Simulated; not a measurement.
A set of 12 reactions (ligand exchange), with CCSD(T)/CBS values in kJ/mol:

```csv
reaction,ΔE
`BC[SiH2]O` + `OB(S)Cl` → `BSB(O)Cl` + `C[SiH2]O`,-57.5
`[BH2][GeH]([CH3])[CH3]` + `[F][Al]([F])[SH]` → `B[S][Al]([F])[F]` + `[CH3][GeH2][CH3]`,-113.2
`[SiH3][C](=S)[GeH3]` + `N=C=O` → `O=C=[N][GeH3]` + `[SiH3]C=S`,-50.3
`[F][Sn]([F])([F])[I]` + `CNC` → `C[N](C)[Sn]([F])([F])[F]` + HI,95.7
`N[Si@@H](F)S[Si@@H](N)F` + CH₃SH → `CS[SiH](N)F` + `N[SiH](F)S`,4.9
`CC(C)BCl` + NH₃ → `NBCl` + `CCC`,-132.0
`O[Si](O)(Br)Br` + H–F → `O[Si](F)(Br)Br` + H₂O,-33.2
`CCS[Si](O)(O)O` + `[OH][Al]([F])[Cl]` → `O[Si](O)(O)[O][Al]([F])[Cl]` + `CCS`,-75.8
`[NH2][GeH]([F])[Cl]` + HI → `[F][GeH]([Cl])[I]` + NH₃,-55.8
`[SiH3]O[SiH2]O[SiH3]` + `[NH2][AlH2]` → `[AlH2][NH][SiH2]O[SiH3]` + `O[SiH3]`,56.6
`B[CH2][AlH2]` + `N=C=CO` → `N=C=C[O][AlH2]` + `BC`,-107.9
`C=N[SiH2]S` + H–F → `C=N[SiH2]F` + H₂S,-82.8
```

Program: an electronic-structure code. Geometries: PBE0-D4/def2-TZVP. ΔE: electronic, gas phase. CBS: MP2 limit from def2 TZ/QZ plus the TZ coupled-cluster correction, frozen cores. This one scheme is used for every species. DFT in def2-TZVPP. B3LYP here is the variant with VWN-RPA as its local correlation; programs differ in this. Elements past krypton have def2 core potentials. For Br, Ge, I, Sn outer-core shells are correlated without core-valence functions, which leaves a few kJ/mol of doubt a bond. Scalar relativity is left out up to krypton. Each species was taken in one conformer, which may not be the lowest. Close contacts that the SMILES don't draw, and that count in the energies: H···Al 1.92 Å in `B[S][Al]([F])[F]`.

Question: Give the mean, mean absolute and largest difference (level minus CCSD(T)/CBS, kJ/mol) for: ωB97M-V, B2PLYP, PBE, PBE0, B3LYP, HF/def2-TZVPP, MP2/def2-TZVPP, SCS-MP2/def2-TZVPP, CCSD/def2-TZVPP, HF/def2-QZVPP, SCS-MP2/def2-QZVPP, HF/CBS(def2), MP2/CBS(def2), CCSD/CBS(def2). (Estimate.)

Answer: the program gave:
```
             level  mean  mean absolute  largest
           ωB97M-V  -0.5            2.4     -5.6
            B2PLYP  -2.9            4.3    -10.8
               PBE   1.2            6.6     15.3
              PBE0   0.4            4.8     11.5
             B3LYP  -3.2            6.7    -16.0
     HF/def2-TZVPP  -6.2           16.6    -35.1
    MP2/def2-TZVPP  -0.9            2.7     -6.7
SCS-MP2/def2-TZVPP  -2.4            4.0     -8.8
   CCSD/def2-TZVPP  -1.7            5.3      9.7
     HF/def2-QZVPP  -6.7           17.5    -36.3
SCS-MP2/def2-QZVPP  -1.9            2.7     -7.5
      HF/CBS(def2)  -6.8           17.6    -36.4
     MP2/CBS(def2)   0.2            3.2     -6.8
    CCSD/CBS(def2)  -0.6            3.1      6.1
```

The largest T1 diagnostic in the set is 0.018, for `N=C=O` (customary mark 0.02).

CCSD(T)/CBS is a level of theory with its own doubt, and the functionals carry their triple-zeta basis error, so these figures describe this set and don't rank the functionals.

Wall times of runs on species here (2 to 15 atoms): PBE0-D4/def2-TZVPP single point (45 runs), 0.15 to 19 s each on 2 to 4 threads, plus one NVIDIA H100 GPU for 3 of the runs; B97M-V/def2-TZVPP single point (41 runs), 0.45 to 24 s each on 2 to 4 threads, plus one NVIDIA H100 GPU for 2 of the runs; CCSD(T)/def2-QZVPP single point (13 runs), 0.75 to 77 s each on 2 to 4 threads, plus one NVIDIA H100 GPU for 5 of the runs; MP2/def2-QZVPP single point (32 runs), 4.3 to 40 s each on 2 to 4 threads, plus one NVIDIA H100 GPU for 4 of the runs; CCSD(T)/def2-TZVPP single point (45 runs), 0.25 s to 6 min each on 2 to 4 threads, plus one NVIDIA H100 GPU for 7 of the runs; PBE0-D4/def2-TZVP vibrational analysis (41 runs), 0.8 s to 4.4 min each on 2 to 4 threads, plus one NVIDIA H100 GPU for 3 of the runs. They ran on various AMD EPYC, Arm Neoverse and Intel Xeon processors (where recorded). Some hosts and some GPUs were shared, and the program was a development build.
